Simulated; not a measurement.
Reactions of `NC[SiH2]Cl`.

Computed with an electronic-structure code on PBE0-D4/def2-TZVP structures; ΔE is electronic, products minus reactants. CCSD(T)/CBS is the MP2 limit (def2-TZVPP, def2-QZVPP) plus CCSD(T) − MP2 in def2-TZVPP, frozen cores. This one scheme is used for every species. Elements past krypton have def2 core potentials. For Hf, I, Sc, Se outer-core shells are correlated without core-valence functions, which leaves a few kJ/mol of doubt a bond. Scalar relativity is left out up to krypton. Each species was taken in one conformer, which may not be the lowest.

Problem. Order these by ΔE at CCSD(T)/CBS, lowest first. (An estimate is asked.)
A. `NC[SiH2]Cl` + `CO[SiH2]SC` → `CO[SiH2]S[SiH2]Cl` + `CCN`
B. `NC[SiH2]Cl` + `OC=[Se]` → `NCOC=[Se]` + `[SiH3]Cl`
C. `NC[SiH2]Cl` + `[F][Hf]([F])([F])[I]` → `NC[SiH2]F` + `[F][Hf]([F])([Cl])[I]`
D. `NC[SiH2]Cl` + `NC[SiH3]` → `[SiH3]CN[SiH2]Cl` + CH₃NH₂
E. `NC[SiH2]Cl` → `N[SiH2]CCl`
F. `NC[SiH2]Cl` → `C[SiH](N)Cl`
G. `NC[SiH2]Cl` + `C[O][Sc]([CH3])[O][SiH3]` → `CO[SiH2]CN` + `[CH3][Sc]([Cl])[O][SiH3]`

Solution. F (-162.1 kJ/mol), A (-88.0 kJ/mol), D (-71.7 kJ/mol), G (-29.6 kJ/mol), C (-17.6 kJ/mol), B (+13.6 kJ/mol), E (+29.5 kJ/mol).

Largest T1 diagnostic: 0.017, for `OC=[Se]`.

Wall times of runs on species here: PBE0-D4/def2-TZVP vibrational analysis (14 runs), 13 s to 3.6 min each. They ran on 2 to 4 threads of various AMD EPYC, Arm Neoverse and Intel Xeon processors (where recorded), plus one NVIDIA H100 GPU for 4 of the runs. Some shared hosts and GPUs; development build.
